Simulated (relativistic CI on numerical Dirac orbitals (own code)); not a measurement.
## Cubic crystal-field splitting of Th³⁺ by operator equivalents

Problem. Th³⁺ (5f) sits in a cubic field with the Wybourne parameters B⁴₀ = 2160 and B⁶₀ = 710 cm⁻¹. Find the levels of its ground J multiplet, neglecting the mixing with the other J.

Working.
1. One f electron has the ground level ²F5/2 with g_J = 6/7 and the Stevens factor β = 2/315. Rank 6 cannot act within J = 5/2.
2. Stevens form: B₄ = β B⁴₀/8 = 1.7143 cm⁻¹, in H = B₄(O₄⁰ + 5O₄⁴).
3. The eigenvalues of O₄⁰ + 5O₄⁴ for J = 5/2 are −240 (Γ7 doublet) and +120 (Γ8 quartet): E(Γ7) = -411.4, E(Γ8) = 205.7 cm⁻¹.
4. Order and energies above the lowest: Γ7 0.0, Γ8 617.1 cm⁻¹. A Γ7 ground doublet has the isotropic |g| = 1.429.

Check. Diagonalising spin-orbit coupling (free-ion gap 3835 cm⁻¹, from a Dirac-Coulomb-Breit calculation) and field together in all 14 states gives Γ7 0.0, Γ8 555.4 cm⁻¹, with |g| = 1.435. The other multiplet starts at 3841 cm⁻¹; the differences from the hand values come from J mixing and grow with the ratio of the field to that gap.
